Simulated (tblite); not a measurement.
Parent: `[CH3:1][N:2]([CH3:3])[SiH:4]([CH3:5])[N:6]([CH3:7])[CH3:8]` with C1–N2–Si4–C5 -173°, N2–Si4–N6–C7 -52°, C5H16N2Si.

Computed geometry: GFN2-xTB, gas phase. One conformer each, not checked by frequencies here.

```json
{"coordinate of the parent": "C1–N2", "value": "1.443 Å"}
{"coordinate of the parent": "N2–C3", "value": "1.440 Å"}
{"coordinate of the parent": "N2–Si4", "value": "1.723 Å"}
{"coordinate of the parent": "Si4–C5", "value": "1.904 Å"}
{"coordinate of the parent": "Si4–N6", "value": "1.728 Å"}
{"coordinate of the parent": "N6–C7", "value": "1.442 Å"}
{"coordinate of the parent": "N6–C8", "value": "1.438 Å"}
{"coordinate of the parent": "C1–N2–C3", "value": "111.8°"}
{"coordinate of the parent": "C1–N2–Si4", "value": "120.2°"}
{"coordinate of the parent": "C3–N2–Si4", "value": "122.2°"}
{"coordinate of the parent": "N2–Si4–C5", "value": "108.2°"}
{"coordinate of the parent": "N2–Si4–N6", "value": "104.7°"}
{"coordinate of the parent": "C5–Si4–N6", "value": "115.4°"}
{"coordinate of the parent": "Si4–N6–C7", "value": "121.1°"}
{"coordinate of the parent": "Si4–N6–C8", "value": "121.0°"}
{"coordinate of the parent": "C7–N6–C8", "value": "112.1°"}
```

**Question.** How does the shared frame change in `[CH3:1][N:2]([CH3:3])[Si:4]([CH3:5])([CH3:6])[N:7]([CH3:8])[CH3:9]` with C1–N2–Si4–C5 -173°, N2–Si4–N7–C8 -52°, C6H18N2Si? Atoms pair as C1 = C1, N2 = N2, C3 = C3, Si4 = Si4, C5 = C5, N6 = N7, C7 = C8, C8 = C9 (parent first).

**Answer.** 
| parent | relative | value in the relative | change |
| --- | --- | --- | --- |
| C1–N2 | C1–N2 | 1.443 Å | 0.000 |
| N2–C3 | N2–C3 | 1.440 Å | 0.000 |
| N2–Si4 | N2–Si4 | 1.732 Å | +0.009 |
| Si4–C5 | Si4–C5 | 1.910 Å | +0.006 |
| Si4–N6 | Si4–N7 | 1.732 Å | +0.004 |
| N6–C7 | N7–C8 | 1.443 Å | +0.001 |
| N6–C8 | N7–C9 | 1.440 Å | +0.002 |
| C1–N2–C3 | C1–N2–C3 | 111.9° | +0.1 |
| C1–N2–Si4 | C1–N2–Si4 | 120.5° | +0.3 |
| C3–N2–Si4 | C3–N2–Si4 | 122.2° | 0.0 |
| N2–Si4–C5 | N2–Si4–C5 | 108.1° | -0.1 |
| N2–Si4–N6 | N2–Si4–N7 | 103.7° | -1.0 |
| C5–Si4–N6 | C5–Si4–N7 | 114.2° | -1.2 |
| Si4–N6–C7 | Si4–N7–C8 | 120.5° | -0.6 |
| Si4–N6–C8 | Si4–N7–C9 | 122.2° | +1.2 |
| C7–N6–C8 | C8–N7–C9 | 111.8° | -0.3 |

Of the parent's bonds, N2–Si4 changes most (+0.009 Å). Bonds of the relative outside the shared frame: Si4–C6 1.910 Å. Point group C1 → C2.

**Question.** How does the shared frame change in `[CH3:1][NH:2][Si@H:3]([CH3:4])[N:5]([CH3:6])[CH3:7]` with C1–N2–Si3–C4 -61°, N2–Si3–N5–C6 163°, C4H14N2Si? Atoms pair as C1 = C7, N2 = N5, C3 = C6, Si4 = Si3, C5 = C4, N6 = N2, C8 = C1 (parent first).

**Answer.** 
```csv
parent,relative,value in the relative,change
C1–N2,C7–N5,1.442 Å,-0.001
N2–C3,N5–C6,1.439 Å,-0.001
N2–Si4,N5–Si3,1.723 Å,0.000
Si4–C5,Si3–C4,1.903 Å,-0.001
Si4–N6,Si3–N2,1.724 Å,-0.004
N6–C8,N2–C1,1.441 Å,+0.003
C1–N2–C3,C7–N5–C6,111.6°,-0.2
C1–N2–Si4,C7–N5–Si3,120.3°,+0.1
C3–N2–Si4,C6–N5–Si3,121.3°,-0.9
N2–Si4–C5,N5–Si3–C4,108.6°,+0.4
N2–Si4–N6,N5–Si3–N2,103.9°,-0.8
C5–Si4–N6,C4–Si3–N2,115.7°,+0.3
Si4–N6–C8,Si3–N2–C1,122.3°,+1.3
```

Of the parent's bonds, Si4–N6 and N6–C8 change most and about equally (-0.004 to +0.003 Å). Point group C1 → C1.

**Question.** How does the shared frame change in `[CH3:1][NH:2][SiH:3]([N:4]([CH3:5])[CH3:6])[N:7]([CH3:8])[CH3:9]` with C1–N2–Si3–N4 -174°, N2–Si3–N4–C5 62°, N2–Si3–N7–C8 -158°, C5H17N3Si? Atoms pair as C1 = C6, N2 = N4, C3 = C5, Si4 = Si3, N6 = N7, C7 = C9, C8 = C8 (parent first).

**Answer.** 
| parent | relative | value in the relative | change |
| --- | --- | --- | --- |
| C1–N2 | C6–N4 | 1.439 Å | -0.004 |
| N2–C3 | N4–C5 | 1.440 Å | 0.000 |
| N2–Si4 | N4–Si3 | 1.727 Å | +0.004 |
| Si4–N6 | Si3–N7 | 1.718 Å | -0.010 |
| N6–C7 | N7–C9 | 1.439 Å | -0.003 |
| N6–C8 | N7–C8 | 1.436 Å | -0.002 |
| C1–N2–C3 | C6–N4–C5 | 111.9° | +0.1 |
| C1–N2–Si4 | C6–N4–Si3 | 120.6° | +0.4 |
| C3–N2–Si4 | C5–N4–Si3 | 122.0° | -0.2 |
| N2–Si4–N6 | N4–Si3–N7 | 114.2° | +9.5 |
| Si4–N6–C7 | Si3–N7–C9 | 122.6° | +1.5 |
| Si4–N6–C8 | Si3–N7–C8 | 122.8° | +1.8 |
| C7–N6–C8 | C9–N7–C8 | 112.8° | +0.7 |

Of the parent's bonds, Si4–N6 changes most (-0.010 Å). Bonds of the relative outside the shared frame: C1–N2 1.441, N2–Si3 1.720 Å. Point group C1 → C1.

Timing: 4 timed runs behind this (GFN2-xTB geometry optimisation; inputs of 21 to 27 atoms) took 1.2 to 3 s of wall time each, on one thread of Arm Neoverse N1 or Arm Neoverse V2. The hosts were shared with other jobs, which can slow a run.
